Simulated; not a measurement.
Consider the substitution at a C–C bond: `CCC[AsH2]` + CH₃NH₂ → `CNC[AsH2]` + `CC`.

Calculated with an electronic-structure code (gas phase, PBE0-D4/def2-TZVP geometries, no zero-point term in ΔE). CCSD(T)/CBS is the MP2 limit (def2-TZVPP, def2-QZVPP) plus CCSD(T) − MP2 in def2-TZVPP, frozen cores. This one scheme is used for every species. DFT in def2-TZVPP. B3LYP here is the variant with VWN-RPA as its local correlation; programs differ in this. For As outer-core shells are correlated without core-valence functions, which leaves a few kJ/mol of doubt a bond. Scalar relativity is left out up to krypton. Each species was taken in one conformer, which may not be the lowest.

`CCC[AsH2]`:

```xyz
13

C    -1.086   -0.086   -1.432
C    -0.211   -0.454   -0.244
C     0.377    0.762    0.446
As    1.537    0.409    2.005
H    -0.517    0.466   -2.185
H    -1.500   -0.976   -1.913
H    -1.924    0.545   -1.124
H     0.601   -1.112   -0.572
H    -0.794   -1.034    0.479
H    -0.415    1.428    0.805
H     0.982    1.352   -0.250
H     2.349   -0.693    1.332
H     0.602   -0.607    2.653
```

CH₃NH₂:

Z-matrix (Å, degrees):
```
C
N 1 1.453
H 1 1.092 2 109.4
H 1 1.100 2 115.4 3 -121.6
H 1 1.092 2 109.4 3 116.8
H 2 1.012 1 110.6 3 62.6
H 2 1.012 1 110.6 3 -179.3
```

`CNC[AsH2]`:

Z-matrix (Å, degrees):
```
C
N 1 1.448
H 1 1.092 2 109.7
H 1 1.093 2 109.5 3 -117.8
H 1 1.103 2 113.9 3 121.7
C 2 1.440 1 113.0 3 -177.1
H 2 1.012 1 110.5 3 -53.3
As 6 1.973 2 114.3 1 175.7
H 6 1.095 2 109.3 1 -65.6
H 6 1.104 2 114.1 1 53.4
H 8 1.522 6 94.8 2 40.3
H 8 1.527 6 94.5 2 -52.3
```

`CC`:

Z-matrix (Å, degrees):
```
C
C 1 1.519
H 1 1.093 2 111.4
H 1 1.093 2 111.4 3 120.0
H 1 1.093 2 111.4 3 -120.0
H 2 1.093 1 111.4 3 180.0
H 2 1.093 1 111.4 3 -60.0
H 2 1.093 1 111.4 3 60.0
```

```
             level  ΔE (kJ/mol)  difference from CCSD(T)/CBS
            PBE-D4         21.4                         -7.0
         r2SCAN-D4         23.0                         -5.4
           PBE0-D4         24.0                         -4.4
          B3LYP-D4         21.6                         -6.8
           ωB97M-V         24.8                         -3.6
            B2PLYP         23.3                         -5.1
            r2SCAN         22.8                         -5.6
              PBE0         23.5                         -4.9
             B3LYP         20.7                         -7.7
     HF/def2-TZVPP         24.2                         -4.2
    MP2/def2-TZVPP         28.0                         -0.4
SCS-MP2/def2-TZVPP         26.7                         -1.7
   CCSD/def2-TZVPP         26.9                         -1.5
    MP2/def2-QZVPP         29.2                          0.8
SCS-MP2/def2-QZVPP         27.9                         -0.5
      HF/CBS(def2)         24.6                         -3.8
       CCSD(T)/CBS         28.4                            0
```

Largest T1 diagnostic among the species: 0.010.

CCSD(T)/CBS has its own doubt, a few kJ/mol and more with outer-core shells, so smaller differences from it don't rank the levels.

Wall times of runs on species here (7 to 13 atoms): PBE-D4/def2-TZVPP single point (4 runs), 0.75 to 1.4 s each on 2 to 4 threads; B3LYP-D4/def2-TZVPP single point (4 runs), 0.9 to 2.9 s each on 2 to 4 threads; B97M-V/def2-TZVPP single point (3 runs), 1.8 to 3.6 s each on 2 to 4 threads; PBE0-D4/def2-TZVP relaxation (4 runs), 2.7 to 16 s each on 2 to 4 threads; PBE0-D4/def2-TZVP vibrational analysis (3 runs), 20 to 70 s each on 2 to 4 threads; CCSD(T)/def2-QZVPP single point, 4.8 min on 2 threads. They ran on AMD EPYC 9R45 or Intel Xeon Platinum 8559C (where recorded). Some hosts were shared, so the times are rough. The program was a development build.
